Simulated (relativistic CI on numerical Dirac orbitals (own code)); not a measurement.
# Level scheme of No6+

Computed by Dirac-Coulomb-Breit CI, separate exchange-only KLI orbitals for each configuration, model QED, valence Slater integrals scaled by 0.85 (own radial code, finite nucleus).

Configuration list (outside the closed core [Rn]): 5f¹⁰.

The lowest level is 5f¹⁰ ⁵I8, with 70 % of that term; Hund's rules for 5f¹⁰ give ⁵I with J = 8, in agreement.

| No. | Configuration | Term | J | E (eV) | % | Lifetime (s) | jj configuration (%) |
| --- | --- | --- | --- | --- | --- | --- | --- |
| 1 | 5f¹⁰ | ⁵I | 8 | 0.0000 | 70 |  | 5f7/2^4 (86) |
| 2 | 5f¹⁰ | ³G | 5 | 1.7251 | 44 |  | 5f7/2^4 (90) |
| 3 | 5f¹⁰ | ³D | 2 | 2.0608 | 29 |  | 5f7/2^4 (96) |
| 4 | 5f¹⁰ | ⁵I | 7 | 2.0860 | 86 | 5.39e-03 | 5f5/2^5 5f7/2^5 (91) |
| 5 | 5f¹⁰ | ³H | 6 | 2.3168 | 40 | 1.87e+00 | 5f7/2^4 (61) |
| 6 | 5f¹⁰ | ³F | 4 | 2.9398 | 38 | 6.56e+00 | 5f7/2^4 (74) |
| 7 | 5f¹⁰ | ³F | 4 | 3.1949 | 25 | 1.01e-01 | 5f7/2^4 (65) |
| 8 | 5f¹⁰ | ³K | 8 | 3.3747 | 32 | 5.28e-03 | 5f5/2^5 5f7/2^5 (78) |
| 9 | 5f¹⁰ | ⁵I | 5 | 3.4881 | 40 | 1.38e-02 | 5f5/2^5 5f7/2^5 (82) |
| 10 | 5f¹⁰ | ⁵S | 2 | 3.7987 | 43 | 2.90e-02 | 5f5/2^5 5f7/2^5 (61) |
| 11 | 5f¹⁰ | ⁵G | 6 | 3.7996 | 58 | 1.03e-02 | 5f5/2^5 5f7/2^5 (60) |
| 12 | 5f¹⁰ | ³G | 4 | 3.8774 | 31 | 7.48e-03 | 5f5/2^5 5f7/2^5 (81) |
| 13 | 5f¹⁰ | ⁵F | 3 | 4.0803 | 60 | 1.44e-02 | 5f5/2^5 5f7/2^5 (92) |
| 14 | 5f¹⁰ | ³D | 1 | 4.1788 | 48 | 8.22e-03 | 5f5/2^5 5f7/2^5 (96) |
| 15 | 5f¹⁰ | ⁵G | 5 | 4.4023 | 42 | 1.03e-02 | 5f5/2^5 5f7/2^5 (78) |
| 16 | 5f¹⁰ | ³L | 9 | 4.4208 | 82 | 4.24e-02 | 5f5/2^5 5f7/2^5 (99) |
| 17 | 5f¹⁰ | ³F | 2 | 4.5432 | 44 | 1.43e-02 | 5f5/2^5 5f7/2^5 (63) |
| 18 | 5f¹⁰ | ³K | 7 | 4.6977 | 45 | 1.16e-02 | 5f5/2^5 5f7/2^5 (80) |
| 19 | 5f¹⁰ | ⁵D | 4 | 4.9058 | 26 | 8.54e-03 | 5f5/2^5 5f7/2^5 (57) |
| 20 | 5f¹⁰ | ³F | 3 | 5.0390 | 37 | 8.76e-03 | 5f5/2^5 5f7/2^5 (92) |
| 21 | 5f¹⁰ | ³M | 10 | 5.1956 | 91 | 1.06e+00 | 5f5/2^5 5f7/2^5 (94) |
| 22 | 5f¹⁰ | ³H | 6 | 5.2874 | 44 | 3.24e-03 | 5f5/2^4 5f7/2^6 (53) |
| 23 | 5f¹⁰ | ¹I | 6 | 5.5882 | 25 | 7.13e-03 | 5f5/2^5 5f7/2^5 (59) |
| 24 | 5f¹⁰ | ⁵G | 5 | 5.5921 | 24 | 5.39e-03 | 5f5/2^5 5f7/2^5 (53) |
| 25 | 5f¹⁰ | ⁵D | 3 | 5.7765 | 35 | 1.00e-02 | 5f5/2^5 5f7/2^5 (84) |
| 26 | 5f¹⁰ | ³P | 0 | 5.9628 | 70 | 1.23e-01 | 5f7/2^4 (42) |
| 27 | 5f¹⁰ | ⁵F | 2 | 6.0369 | 48 | 5.71e-03 | 5f5/2^4 5f7/2^6 (58) |
| 28 | 5f¹⁰ | ¹L | 8 | 6.1108 | 44 | 3.12e-02 | 5f5/2^5 5f7/2^5 (64) |
| 29 | 5f¹⁰ | ³G | 5 | 6.1253 | 30 | 4.75e-03 | 5f5/2^4 5f7/2^6 (49) |
| 30 | 5f¹⁰ | ¹G | 4 | 6.2073 | 38 | 1.78e-02 | 5f5/2^5 5f7/2^5 (76) |
| 31 | 5f¹⁰ | ³I | 6 | 6.2819 | 40 | 8.70e-03 | 5f5/2^5 5f7/2^5 (63) |
| 32 | 5f¹⁰ | ³P | 1 | 6.3973 | 65 | 5.52e-03 | 5f5/2^4 5f7/2^6 (54) |
| 33 | 5f¹⁰ | ¹K | 7 | 6.4149 | 36 | 5.92e-03 | 5f5/2^5 5f7/2^5 (51) |
| 34 | 5f¹⁰ | ³G | 3 | 6.5360 | 37 | 3.86e-03 | 5f5/2^4 5f7/2^6 (79) |
| 35 | 5f¹⁰ | ³K | 8 | 6.5679 | 33 | 3.30e-03 | 5f5/2^4 5f7/2^6 (90) |
| 36 | 5f¹⁰ | ¹G | 4 | 6.6012 | 22 | 3.15e-03 | 5f5/2^4 5f7/2^6 (49) |
| 37 | 5f¹⁰ | ¹D | 2 | 6.6258 | 29 | 5.34e-03 | 5f5/2^4 5f7/2^6 (58) |
| 38 | 5f¹⁰ | ³F | 2 | 6.8372 | 50 | 8.69e-03 | 5f5/2^5 5f7/2^5 (47) |
| 39 | 5f¹⁰ | ³I | 7 | 7.0712 | 37 | 6.45e-03 | 5f5/2^4 5f7/2^6 (62) |
| 40 | 5f¹⁰ | ⁵G | 4 | 7.0851 | 62 | 3.12e-03 | 5f5/2^4 5f7/2^6 (91) |
| 41 | 5f¹⁰ | ¹D | 2 | 7.0959 | 30 | 3.67e-03 | 5f5/2^4 5f7/2^6 (82) |
| 42 | 5f¹⁰ | ³G | 4 | 7.1312 | 26 | 3.65e-03 | 5f5/2^4 5f7/2^6 (58) |
| 43 | 5f¹⁰ | ⁵D | 1 | 7.2450 | 60 | 7.19e-03 | 5f5/2^5 5f7/2^5 (47) |
| 44 | 5f¹⁰ | ³M | 9 | 7.3023 | 82 | 6.56e-03 | 5f5/2^4 5f7/2^6 (99) |
| 45 | 5f¹⁰ | ³F | 3 | 7.3677 | 31 | 7.87e-03 | 5f5/2^5 5f7/2^5 (55) |

Energies count from the lowest computed level; lifetimes are radiative, by E1, M1, E2, M2 decay to levels of this space only; some are left blank where a channel outside the calculation adds to the decay or the decay crosses a small, uncertain gap. Filled j subshells are mostly left out of the jj labels.

The mean weight of the leading LS term, summed over parents, in these 45 levels is 45 %, and that of the leading jj configuration (from the same eigenvectors) 71 %, so jj coupling describes them better and the LS labels are nominal.

One configuration and one scale for all Slater integrals: terms of lower spin can come out thousands of cm⁻¹ low, and their order can be wrong.

LS names give the leading component of a level, which can be under half, so a name can repeat, a term be missing and a line seem to break the LS rules.

Timing: the run behind this took 0.17 s of wall time on one thread (processor not recorded).
